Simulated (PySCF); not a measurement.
Work out the structure from these simulated measurements.

Formula: C7H15B.

- Triplet: lowest triplet excitation (Tamm–Dancoff): 4.41 eV [TDA wB97X-D/def2-SVPD]
- Dipole: 0.58 D [wB97X-D/def2-SVPD]
- 1H NMR: chemical shifts (computed TMS as zero) by class: 5.04 (1 H), 4.90 (1 H), 2.49 (2 H), 1.31 (3 H), 1.09 (2 H), 0.90 (6 H) ppm [GIAO PBE0/pcSseg-1]
- Rotational structure: rotational constants A, B, C: 3.180, 1.086, 1.053 GHz [PBE0-D3(BJ)/def2-SVP]
- UV, strongest line: among the 10 lowest singlet transitions: S4 at 7.06 eV (176 nm, f = 0.258) [TDDFT wB97X-D/def2-SVPD]
- NMR, other nuclei: isotropic shieldings of nuclei other than C and H, by class: 14 (1 B) ppm [GIAO PBE0/pcSseg-1]
- 13C NMR: chemical shifts (computed TMS as zero) by class: 156.5 (1 C), 118.2 (1 C), 38.4 (1 C), 34.2 (1 C), 24.1 (1 C), 14.1 (2 C) ppm [GIAO PBE0/pcSseg-1]
- Valence photoelectron: vertical ionisation energy: 9.04 eV [ΔSCF wB97X-D/def2-SVPD]
- Polarisability: 100.5 au [wB97X-D/def2-SVPD]

The electronic properties come from PySCF, for the isolated species, density fitting. Levels stand in brackets. Isolated species at its PBE0-D3(BJ)/def2-SVP geometry (one conformer only). NMR classes are plain means over equivalent atoms (diastereotopic ones count apart unless rotation or inversion swaps them), as if these changed places fast.

Problem. Give a SMILES that accounts for the data.

Solution. Numbering: `[CH2:1]=[C:2]([CH3:3])[CH2:4][CH2:5][B:6]([CH3:7])[CH3:8]`. 7 carbons fall into 6 classes; from least to most shielded: fully substituted alkene carbon [C2] (156.5 ppm), terminal =CH2 carbon [C1] (118.2 ppm), allylic carbon [C4] (38.4 ppm), sp3 carbon bound to boron [C5] (34.2 ppm), allylic carbon [C3] (24.1 ppm), sp3 carbon bound to boron [C7/C8] (14.1 ppm, 2 C, up to 2.9 ppm apart in this geometry). Hydrogen classes from least to most shielded: 1 H on a terminal =CH2 carbon, C1 (5.04 ppm), 1 H on a terminal =CH2 carbon, C1 (4.90 ppm), 2 H on an allylic carbon, C4 (2.49 ppm), 3 H on an allylic carbon, C3 (1.31 ppm, a mean of values up to 0.6 ppm apart in this geometry), 2 H on an sp3 carbon bound to boron, C5 (1.09 ppm, a mean of values up to 0.6 ppm apart in this geometry), 6 H on 2 like atoms (sp3 carbon bound to boron), C7/C8 (0.90 ppm, a mean of values up to 0.8 ppm apart in this geometry). The other shieldings belong to: 14 ppm, three-coordinate boron [B6]. The first electron is taken from the HOMO, whose largest Löwdin shares are 0.38 on the terminal =CH2 carbon, 0.32 on the fully substituted alkene carbon and 0.06 on each of 2 atoms of one kind (allylic carbon). The optimised geometry has point group C1 and is an asymmetric top. Structure: `C=C(C)CCB(C)C`. Computed isomers that give other values at the same levels: `CB(C)CC=C(C)C` (13C chemical shifts (computed TMS as zero) by class: 135.7 (1 C), 132.7 (1 C), 36.1 (1 C), 28.1 (1 C), 18.1 (1 C), 15.0 (2 C) ppm); `BC/C(C)=C(\C)CC` (13C chemical shifts (computed TMS as zero) by class: 157.6 (1 C), 109.8 (1 C), 32.5 (1 C), 31.4 (1 C), 25.6 (1 C), 25.5 (1 C), 17.2 (1 C) ppm); `CC(C)(C)BC1CC1` (13C chemical shifts (computed TMS as zero) by class: 27.0 (3 C), 26.9 (1 C), 10.7 (1 C), 10.6 (2 C) ppm). The assignments are read from this structure; whether some other isomer fits the data as well wasn't checked.

Shape of the structure used: `[CH2:1]=[C:2]([CH3:3])[CH2:4][CH2:5][B:6]([CH3:7])[CH3:8]`: C1–C2–C4–C5 120°, C2–C4–C5–B6 76°, C4–C5–B6–C7 -147°.

Wall-clock times with 23 atoms in the input: PBE0/pcSseg-1 NMR shielding (4 runs), 38 s to 2.5 min each; TDDFT wB97X-D/def2-SVPD, 7.9 min; PBE0-D3(BJ)/def2-SVP geometry optimisation, 10 min. They ran on one thread of various Arm Neoverse and Intel Xeon processors. The times give a sense of scale, and aren't a controlled comparison. The hosts were shared with other jobs.
